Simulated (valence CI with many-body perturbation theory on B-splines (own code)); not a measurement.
Ds XCVI in three bases

Computed by configuration interaction combined with many-body perturbation theory (CI+MBPT): five valence electrons over a frozen Dirac-Fock core [Ne], a basis of 9 s, 9 p, 8 d, 6 f, 3 g, 1 h functions for each j, with the one-electron correlation potential Σ1, the two-electron term Σ2, the three-electron term Σ3, Breit, model QED; selected CI, second order for the rest, scaled by the run's own slope (own B-spline code, finite nucleus).

No measured spectrum was set against this ion. As an estimate, large intervals hold to a few tenths of a per cent, small ones and those within an open d or f shell to about a per cent. Among the levels kept, up to 1300 cm⁻¹ of a level comes from second order outside the variational space, and about a tenth of that is noise between levels of different J, which matters for small intervals.

The reference run has the lowest level (3s^2 3p1/2^2 3p3/2) J=3/2 and an ionisation energy of 15462.8 eV. Its largest variational space holds 20000 state functions.

Levels are named by their leading jj configuration (3d3/2^4 stands for four electrons in 3d with j = 3/2), which in mixed levels can hold well under half, so a name can repeat and another be missing. Letters in brackets count levels of one name in rising energy.

Changed runs:
A. basis 6 s, 6 p, 5 d, 3 f, 1 g
B. basis 5 s, 5 p, 4 d, 2 f

Excitation energies of the reference run in cm⁻¹, and shifts in cm⁻¹:

| Level | Reference | A | B |
| --- | --- | --- | --- |
| (3s^2 3p1/2^2 3d3/2) J=3/2 | 3117960 | +295 | +727 |
| (3s^2 3p1/2^2 3d5/2) J=5/2 | 7350200 | +460 | +1142 |
| (3s^2 3p1/2 3p3/2^2) J=3/2 | 21510700 | -15 | -428 |
| (3s^2 3p1/2 3p3/2^2) J=5/2 | 21639300 | +174 | +147 |
| (3s^2 3p1/2 3p3/2^2) J=1/2 | 21859200 | +97 | +212 |
| (3s 3p1/2^2 3p3/2^2) J=5/2 | 24204600 | -74 | -584 |
| (3s^2 3p1/2 3p3/2 3d3/2) J=3/2 [a] | 24461300 | +58 | -312 |
| (3s^2 3p1/2 3p3/2 3d3/2) J=5/2 [a] | 24553200 | +282 | +209 |
| (3s^2 3p1/2 3p3/2 3d3/2) J=1/2 [a] | 24570000 | +32 | -213 |
| (3s^2 3p1/2 3p3/2 3d3/2) J=1/2 [b] | 24641200 | +92 | -40 |
| (3s^2 3p1/2 3p3/2 3d3/2) J=3/2 [b] | 24655500 | +208 | +168 |
| (3s^2 3p1/2 3p3/2 3d3/2) J=7/2 | 24694000 | +548 | +1119 |
| Ionisation energy (eV) | 15462.8 | -0.038 | -0.16 |

Timing: 3 timed runs behind this needed 14 to 28 s of wall time each, on one thread of Intel Xeon 6975P-C (Granite Rapids). The hosts were shared, so the times are rough.
